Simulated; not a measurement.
input.yaml

```yaml
crystal:
  periodic: [false, false, false]
  atoms:
    - { symbol: Ta, position_ang: [0.0, 0.0, 0.0] }
    - { symbol: "N", position_ang: [2.51, 0.0, 0.0] }
    - { symbol: H, position_ang: [3.04, -0.5118, 0.762] }
    - { symbol: H, position_ang: [3.04, 0.5118, -0.762] }
    - { symbol: F, position_ang: [0.0, 0.0, 1.93] }
    - { symbol: F, position_ang: [0.0, 0.0, -1.93] }
    - { symbol: F, position_ang: [-0.965, 1.6714, 0.0] }
    - { symbol: O, position_ang: [-1.01, -1.7493, 0.0] }
    - { symbol: H, position_ang: [-1.6563, -1.7655, 0.776] }
    - { symbol: F, position_ang: [0.7032, -1.7912, 1.127] }
    - { symbol: H, position_ang: [1.9054, -1.1844, 0.7452] }
basis:
  gaussian: { orbitals: def2-SVP }
hamiltonian:
  xc: b3lyp
  dispersion: d4
relax:
  f_tol: 0.15
  max_steps: 25
  restrain:
    - { distance: [0, 9], at: 1.93, k: 30.0 }
    - { distance: [10, 1], at: 1.06, k: 30.0 }
    - { distance: [0, 1], at: 3.36, k: 30.0 }
    - { distance: [10, 9], at: 2.12, k: 30.0 }
```

Command:

```bash
$ dft run input.yaml --threads 4 --pin off --max-ram 5120MiB --backend cpu --events-out ev --progress --plain --runs-dir out
```

Hardware: 4 threads of Arm Neoverse V2 (shared host).

Problem. Roughly how long does this run take, and how much memory?

Solution. 51 s, with a peak of 0.41 GiB, for 17 ionic steps.
